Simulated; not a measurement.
Reaction (substitution at a C–Zn bond): `[SiH3]O[CH2][ZnH]` + H₂S → `[SiH3]OCS` + `[ZnH2]`

Isolated molecules relaxed with PBE0-D4/def2-TZVP; ΔE leaves out vibrations. CCSD(T)/CBS adds triple-zeta CCSD(T) − MP2 to the extrapolated MP2 energy (def2 sets, frozen cores). This one scheme is used for every species. DFT in def2-TZVPP. HSE06 is defined as in plane-wave codes. Scalar relativity is left out up to krypton. Each species was taken in one conformer, which may not be the lowest.

Is it downhill or uphill in electronic energy at CCSD(T)/CBS, and by how much? (Estimate.)

The program gave: Uphill: ΔE = +16.9 kJ/mol.

What do these levels give: LDA (SPW92), BLYP-D4, HSE06-D4, BHLYP-D4, r2SCANh, r2SCAN0, HSE06, CAM-B3LYP, RPA@PBE/def2-TZVPP, HF/def2-TZVPP, CCSD/def2-TZVPP, HF/def2-QZVPP? (Best estimate.)

The calculation gave: LDA (SPW92) 9.1, BLYP-D4 12.5, HSE06-D4 9.4, BHLYP-D4 9.1, r2SCANh 10.7, r2SCAN0 9.9, HSE06 10.4, CAM-B3LYP 12.4, RPA@PBE/def2-TZVPP 16.8, HF/def2-TZVPP 3.4, CCSD/def2-TZVPP 15.8, HF/def2-QZVPP 4.0 kJ/mol.

Largest T1 diagnostic among the species: 0.016.

From BLYP to BHLYP (50 % exact exchange), in def2-TZVPP and without D4, ΔE moves by −5.3 kJ/mol. In def2-TZVPP, CCSD(T) changes the Hartree–Fock value by +12.5 kJ/mol (the triples alone add +0.1 kJ/mol) and MP2 by +14.3 kJ/mol. Leaving LDA and LC-ωPBE aside and taking each functional with its dispersion term where it has one, the values, not all of them listed here, spread over 10.7 kJ/mol, from B97M-V to B2PLYP. LDA lies −3.0 kJ/mol from PBE without D4.

Wall-clock times of runs on species here (3 to 10 atoms): BLYP-D4/def2-TZVPP single point (4 runs), 0.2 to 2.3 s each; BHLYP-D4/def2-TZVPP single point (4 runs), 0.75 to 75 s each; PBE0-D4/def2-TZVP relaxation (4 runs), 0.6 to 26 s each; PBE0-D4/def2-TZVP vibrational analysis (4 runs), 2.9 s to 2.2 min each. They ran on 2 to 4 threads of Arm Neoverse V2 or Intel Xeon Platinum 8581C (where recorded). Some hosts were shared, and the program was a development build.
